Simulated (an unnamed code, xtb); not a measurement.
One start, two levels: C2H12Si3 (intended: SMILES C[Si@@H]([SiH3])C[SiH3]), torsions set: Si3-Si2-C4-Si5 = 60 deg, H6-C1-Si2-Si3 = 0 deg, C1-Si2-Si3-H10 = 60 deg.

```xyz
17

C      0.8042    -0.6579     1.7124
Si     0.4350    -0.9632    -0.0910
Si    -1.7623    -1.2934    -0.3311
C      0.9842     0.5203    -1.0872
Si     0.0848     2.0537    -0.5124
H     -0.1388    -0.7024     2.2951
H      1.5052    -1.4339     2.0825
H      1.2653     0.3441     1.8303
H      1.1671    -2.1583    -0.5360
H     -2.4839    -0.0996     0.1330
H     -2.0717    -1.5379    -1.7473
H     -2.1688    -2.4579     0.4689
H      0.7519     0.3456    -2.1576
H      2.0777     0.6631    -0.9673
H     -1.3660     1.8473    -0.6331
H      0.4283     2.3363     0.8888
H      0.4877     3.1941    -1.3481
```
Charge 0, spin multiplicity 1.

With GFN2-xTB in xtb 6.7.1 the first stationary point (minimum) lies 7.81 kcal/mol below the start; the intended bonds are there; point group C1.

What does PBE0/def2-TZVP, restricted as run in the unnamed code give from the same start?

The same connectivity: the first stationary point (minimum) lies 6.85 kcal/mol below the start; the intended bonds are there; point group C1.
Bond lengths (Å): C1–Si2 1.877, C1–H6 1.092, C1–H7 1.092, C1–H8 1.093, Si2–Si3 2.350, Si2–C4 1.883, Si2–H9 1.494, Si3–H10 1.490, Si3–H11 1.490, Si3–H12 1.490, C4–Si5 1.871, C4–H13 1.096, C4–H14 1.096, Si5–H15 1.488 (the first ones only); angles (°): Si2–C1–H6 111.5, Si2–C1–H7 110.7, Si2–C1–H8 110.6, H6–C1–H7 108.0, H6–C1–H8 108.0, H7–C1–H8 107.9, C1–Si2–Si3 110.6, C1–Si2–C4 111.2, C1–Si2–H9 108.5, Si3–Si2–C4 111.5, Si3–Si2–H9 106.7, C4–Si2–H9 108.2, Si2–Si3–H10 111.8, Si2–Si3–H11 111.1 (the first ones only). PBE0: Another start of this set ends 0.32 kcal/mol lower at this level (same bonds; that end against this one: another conformation, Si–C–Si–Si torsions 173° against 58°; C1). Bonds are judged by distance (1.2 times the sum of covalent radii, 1.32 for bridging hydrogen, 1.5 where pieces are held stiffly; atoms across a flat four-ring of two O, N, S or halogen bridges, and doubly bridged s-block atoms, are not joined).
